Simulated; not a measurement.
Reactions of AlClH2O2, SMILES `[OH][Al]([OH])[Cl]`.

Isolated molecules relaxed with PBE0-D4/def2-TZVP; ΔE leaves out vibrations. CCSD(T)/CBS is the MP2 limit (def2-TZVPP, def2-QZVPP) plus CCSD(T) − MP2 in def2-TZVPP, frozen cores. This one scheme is used for every species, atoms too. DFT in def2-TZVPP. Open shells (•) are unrestricted, without spin–orbit coupling. Spin–orbit coupling would lower the free atoms: a little for Cl. Bonds to Br are less sure, by a few kJ/mol each and by 10 to 20 or more in all where they break to atoms, as the def2 sets lack core-valence functions. Scalar relativity is left out up to krypton. One conformer a species, not always the lowest.

```csv
reaction,r2SCAN-D4 (kJ/mol),CCSD(T)/def2-SVP (kJ/mol),PBE-D4 (kJ/mol),CCSD(T)/CBS(def2) (kJ/mol)
`[OH][Al]([OH])[Cl]` + HBr → `[OH][Al]([OH])[Br]` + HCl,1,4,0,-1
`[OH][Al]([OH])[Cl]` + CH₃OH → `C[O][Al]([OH])[OH]` + HCl,33,25,34,30
`[OH][Al]([OH])[Cl]` + `B1C[SiH2]1` → `[OH][Al]([OH])[CH]1B[SiH2]1` + HCl,88,90,83,89
`[OH][Al]([OH])[Cl]` + HBr → `[OH][Al]([Cl])[Br]` + H₂O,-22,-20,-25,-27
`[OH][Al]([OH])[Cl]` → `[OH][Al][OH]`• + Cl•,498,477,492,510
`[OH][Al]([OH])[Cl]` + H₂S → `[OH][Al]([SH])[Cl]` + H₂O,21,26,13,18
`[OH][Al]([OH])[Cl]` + SiH₄ → `[OH][Al]([OH])[SiH3]` + HCl,155,154,135,153
```

Largest T1 diagnostic: 0.016, for `[OH][Al][OH]`•.

Wall-clock times of runs on species here (2 to 12 atoms): CCSD(T)/def2-SVP single point (15 runs), 0.1 to 9.5 s each; PBE0-D4/def2-TZVP vibrational analysis (15 runs), 0.8 s to 4.1 min each. They ran on 2 to 4 threads of various AMD EPYC and Arm Neoverse processors (where recorded). Some hosts were shared, so the times are rough. The program was a development build.
